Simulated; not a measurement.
Reaction (ligand exchange at the Sn–S bond): `C[S][Sn][NH2]` + NH₃ → `[NH2][Sn][NH2]` + CH₃SH

Computed with an electronic-structure code on PBE0-D4/def2-TZVP structures; ΔE is electronic, products minus reactants. CBS: MP2 limit from def2 TZ/QZ plus the TZ coupled-cluster correction, frozen cores. This one scheme is used for every species. Functionals use def2-TZVPP. HSE06 is defined as in plane-wave codes. def2 core potentials past Kr. For Sn outer-core shells are correlated without core-valence functions, which leaves a few kJ/mol of doubt a bond. Each species was taken in one conformer, which may not be the lowest.

```tsv
species	HSE06 energy (Eh)
`C[S][Sn][NH2]`	-708.20336
NH₃	-56.51254
`[NH2][Sn][NH2]`	-326.16393
CH₃SH	-438.52728
```

(1) Work out ΔE.

Largest T1 diagnostic among the species: 0.016.

Answers

(1) ΔE = (-326.16393) + (-438.52728) − (-708.20336) − (-56.51254) = 0.02469 Eh = +0.67 eV. CCSD(T)/CBS gives +0.66 eV.

The D4 term adds +0.09 eV with B3LYP and +0.05 eV with PBE0; it sums over pairs of atoms, weighted by their polarisabilities, and B3LYP, whose exchange is more repulsive, gets the larger term. In def2-TZVPP, CCSD(T) changes the Hartree–Fock value by +0.09 eV (the triples alone add +0.04 eV) and MP2 changes it by +0.13 eV. Leaving LDA and LC-ωPBE aside and taking each functional with its dispersion term where it has one, the values, not all of them listed here, spread over 0.15 eV, from ωB97X-V to revPBE-D4.

B3LYP here is the variant with VWN-RPA as its local correlation; programs differ in this.

Wall times of runs on species here (4 to 9 atoms): revPBE-D4/def2-TZVPP single point (4 runs), 0.3 to 1.9 s each; LC-wPBE/def2-TZVPP single point (4 runs), 0.4 to 2.1 s each; PBE0-D4/def2-TZVP relaxation (4 runs), 2.4 to 25 s each; PBE0-D4/def2-TZVP vibrational analysis (4 runs), 7.5 s to 1.8 min each. They ran on 2 to 4 threads of various AMD EPYC, Arm Neoverse and Intel Xeon processors. The hosts were shared, and the program was a development build.
